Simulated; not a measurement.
**A barrier at the coupled-cluster level**

Start structure (C$_{2}$H$_{8}$SeZn, closed shell), relaxed at PBE0-D4/def2-TZVP:

```
12
angstrom
Zn -0.6826 -0.0883 0.2277
C -0.6869 1.6033 1.2020
C -0.9378 -1.7726 -0.7256
H 2.4964 1.3225 -0.4396
Se 2.4558 -0.1124 -0.1369
H -1.6876 1.8767 1.5466
H -0.3210 2.4181 0.5697
H -0.0360 1.5499 2.0797
H -0.6190 -1.6829 -1.7686
H -0.3480 -2.5726 -0.2686
H -1.9839 -2.0897 -0.7262
H 2.3508 -0.4521 -1.5603
```

The step: C₂H₆Zn ([CH3][Zn][CH3]) + H₂Se → CH₄SeZn ([CH3][Zn][SeH]) + CH₄; bonds formed: Zn1–Se5, C2–H4; bonds broken: Zn1–C2, H4–Se5. Program: an electronic-structure code. Basis: def2-TZVPP and def2-QZVPP. Cores are frozen in the correlated methods. The 3s and 3p shells of Cu and Zn are frozen; filled d shells are correlated. The def2 sets are not built for correlating such inner shells, so the correlated values are less sure here. Extrapolation: Hartree–Fock as exp(−7.88 √X), correlation as X^−2.97. Energies below are by CCSD(T) at an estimated basis limit (MP2 extrapolated from triple and quadruple zeta, plus CCSD(T) − MP2 in triple zeta).

(1) What are the electronic barrier and the energy of the step, from the start structure to the end structure? (To be estimated.)

No T1 diagnostic of these runs exceeds 0.012. The end structure is not quite a true minimum (one mode of 29i cm⁻¹).

## Answers

(1) By the calculation: Barrier 82.0 kJ/mol; step energy -133.4 kJ/mol (downhill); reverse barrier, their difference, 215.4 kJ/mol. Barrier and step energy count from the start structure, the reverse barrier from the end structure.

The saddle point: One imaginary mode of 1034i cm⁻¹.
```csv
pair,start (Å),saddle (Å),end (Å)
Zn1–Se5,3.16,2.68,2.30
C2–H4,3.59,1.58,1.09
Zn1–C2,1.95,2.10,3.56
H4–Se5,1.47,1.73,3.51
```

Zero-point energy (harmonic, PBE0-D4): ZPE is 224.0 kJ/mol at the start and 219.6 kJ/mol at the saddle, so the barrier goes from 82.0 to 77.7 kJ/mol.

Exchanges of this kind with a chalcogen hydride build sulfide and selenide films.

Labels in which every atom is bracketed show which atoms are joined, not bond orders.

For scale, one of the runs: CCSD(T)/def2-TZVPP, 286 basis functions, launched by `dft run in.yaml --threads 4 --pin off --events-out ev --progress --plain --max-ram 41984MiB --backend cuda --devices 0, --max-vram 37GiB`. The run took 7 s on 4 CPU threads of an AMD EPYC 7R13 and a share of one NVIDIA H100 (shared host), with 0.84 GiB of host memory at its peak.
